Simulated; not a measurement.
Calculated with an electronic-structure code (gas phase, PBE0-D4/def2-TZVP geometries, no zero-point term in ΔE). CBS: MP2 limit from def2 TZ/QZ plus the TZ coupled-cluster correction, frozen cores. This one scheme is used for every species. DFT in def2-TZVPP. Scalar relativity is left out up to krypton. Each species was taken in one conformer, which may not be the lowest.

Consider the ligand exchange at a Zn–C bond: `C[O][Zn][CH3]` + H–F → `C[O][Zn][F]` + CH₄.

Question: Is it downhill or uphill in electronic energy at CCSD(T)/CBS, and by how much? (An estimate is asked.)

Answer: The calculation gave: Downhill: ΔE = -18.4 kcal/mol.

Question: What do these levels give: PBE0-D4, ωB97X-V, ωB97M-V, revPBE, CAM-B3LYP, LC-ωPBE? (An estimate is asked.)

Answer: The calculation gave: PBE0-D4 -16.7, ωB97X-V -19.6, ωB97M-V -17.9, revPBE -18.1, CAM-B3LYP -20.2, LC-ωPBE -19.0 kcal/mol.

Largest T1 diagnostic among the species: 0.017.

The D4 term adds +0.8 kcal/mol with B3LYP and +0.5 kcal/mol with PBE0; it sums over pairs of atoms, weighted by their polarisabilities, and B3LYP, whose exchange is more repulsive, gets the larger term. Leaving LDA and LC-ωPBE aside and taking each functional with its dispersion term where it has one, the values, not all of them listed here, spread over 4.4 kcal/mol, from B97M-V to PBE0-D4. LDA lies +3.3 kcal/mol from PBE without D4.

B3LYP here is the variant with VWN-RPA as its local correlation; programs differ in this.

Wall times of runs on species here (2 to 10 atoms): CCSD(T)/def2-TZVPP single point (2 runs), 0.25 to 0.55 s each; LC-wPBE/def2-TZVPP single point (2 runs), 7 to 35 s each. They ran on 2 threads of AMD EPYC 7R13 (where recorded). Some hosts were shared with other jobs. The program was a development build.
